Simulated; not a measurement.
Neutral tantalum, 73 electrons, occupied as [Xe] 4f14 5d3 6s2 (the NIST ground configuration). Calculated with a radial shooting solver on a logarithmic mesh with Libxc functionals: Dirac Kohn-Sham, Wu-Cohen GGA, spin-unpolarised, spherical densities, point nucleus; open shells fill j = l - 1/2 first.

Radial electron density D(r) = 4 pi r^2 rho(r):

```
   r/bohr * D(r) (the largest magnitude, 133, reaches the edge; | marks zero)
 0.002728 |            *
 0.003201 |               *
 0.003727 |                  *
 0.004339 |                      *
 0.005051 |                         *
  0.00588 |                             *
 0.006845 |                                 *
 0.008033 |                                    *
 0.009352 |                                       *
  0.01089 |                                         *
  0.01267 |                                          *
  0.01475 |                                         *
  0.01718 |                                        *
     0.02 |                                      *
  0.02347 |                                     *
  0.02732 |                                     *
   0.0318 |                                       *
  0.03702 |                                            *
   0.0431 |                                                 *
  0.05018 |                                                     *
  0.05888 |                                                      *
  0.06855 |                                                    *
   0.0798 |                                               *
   0.0929 |                                           *
   0.1082 |                                          *
   0.1259 |                                             *
   0.1478 |                                                 *
    0.172 |                                                 *
   0.2002 |                                          *
   0.2331 |                                 *
   0.2714 |                          *
   0.3159 |                         *
   0.3708 |                            *
   0.4316 |                             *
   0.5025 |                           *
    0.585 |                    *
    0.681 |              *
   0.7928 |          *
   0.9229 |       *
    1.083 |     *
    1.261 |    *
    1.468 |  *
    1.709 | *
    1.989 |*
    2.316 |*
    2.718 |*
    3.164 |*
    3.683 *
    4.288 *
    4.992 *
    5.811 *
    6.819 *
    7.939 *
    9.242 *
    10.76 *
```

D(r) has 4 maxima, at r = 0.0128, 0.0575, 0.160, 0.428 bohr, and minima at 0.0248, 0.104, 0.301 bohr, inside which lie 2.02, 11.14, 29.82 electrons.

Run time: the run behind this took 0.16 s (wall time) on one thread (processor not recorded).
